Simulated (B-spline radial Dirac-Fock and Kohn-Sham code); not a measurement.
**Kohn-Sham estimates against Dirac-Fock for the levels of Db⁹⁸⁺**

System: dubnium as Db⁹⁸⁺ in the configuration 1s2 2s2 2p3 (predicted ground configuration).

The density-functional columns are spherical, spin-unpolarised Dirac-Kohn-Sham results without Breit or QED terms: −ε is minus the orbital energy of the initial state and ΔSCF the difference of two total energies. The reference in the last column comes from Dirac-Fock energy differences between relaxed states, corrected for Breit and QED terms. All numbers are from an atomic code on a B-spline grid, in eV; a selection of levels is shown. The Kohn-Sham columns are given as differences from the reference. For the 1s level of heavy atoms much of the gap between ΔSCF and the reference is the Breit and QED part, -1076.4 eV here; for other levels the error of the functional can be larger.

```
level  LDA −ε − DF  LDA ΔSCF − DF  Dirac-Fock
    K        +50.3        +1117.5    174377.9
   L1       -121.0         +142.7     43864.0
 L2,3       -166.7         +109.5     38027.5
```

Values without a named source are computed, but for edge energies of neutral atoms, which are taken from tables.
